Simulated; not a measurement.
Valence configurations of neutral meitnerium (all share [Rn]). Method: non-relativistic Kohn-Sham, BLYP, spin-polarised, spherical densities, point nucleus; open shells are filled with parallel spins first (spin-orbit coupling, left out, can overturn this in heavy ions); relativity is left out, which matters for an element this heavy; computed with a radial shooting solver on a logarithmic mesh with Libxc functionals. Energies are relative to 5f14 6d7 7s2; eigenvalues in eV for spin up.

\begin{tabular}{lrrrrrr}
valence & E (eV) & moment (Bohr magnetons) & e(5f) & e(6d) & e(7p) & e(7s) \\ \hline
5f14 6d7 7s2 & 0.000 & 3 & -68.694 & -9.776 & - & -4.778 \\
5f14 6d6 7s2 7p1 & 7.764 & 5 & -73.190 & -13.449 & -2.599 & -6.513 \\
5f14 6d9 & -5.263 & 1 & -62.476 & -4.783 & - & - \\
5f14 6d7 7s1.5 7p0.5 & 1.365 & 4 & -69.280 & -10.366 & -1.875 & -5.295 \\
5f13 6d8 7s2 & 62.681 & 3 & -75.809 & -10.635 & - & -4.776 \\
5f14 6d8 7s1 & -3.415 & 3 & -65.414 & -7.218 & - & -3.942 \\
5f14 6d7 7s1 7p1 & 2.606 & 5 & -69.782 & -10.869 & -2.218 & -5.740 \\
5f13.5 6d7 7s2 7p0.5 & 34.672 & 4 & -74.570 & -12.134 & -2.064 & -5.705 \\
5f11.5 6d9 7s2 7p0.5 & 171.62 & 4 & -89.016 & -13.983 & -2.045 & -5.749 \\
5f10.5 6d9 7s2 7p1.5 & 261.37 & 6 & -101.17 & -18.907 & -3.154 & -7.518 \\
\end{tabular}

A standard periodic table (an extrapolation for this element) lists [Rn] 5f14 6d7 7s2 as the ground configuration; this level of theory puts 5f14 6d9 lower, by 5.263 eV. The energies are those of spherical high-spin densities, not of single terms. Relativity is left out, which favours d and f over s occupation in heavy atoms.

Run times: 10 timed runs behind this took 0.27 to 0.29 s of wall time each (median 0.28 s), on one thread (processor not recorded).
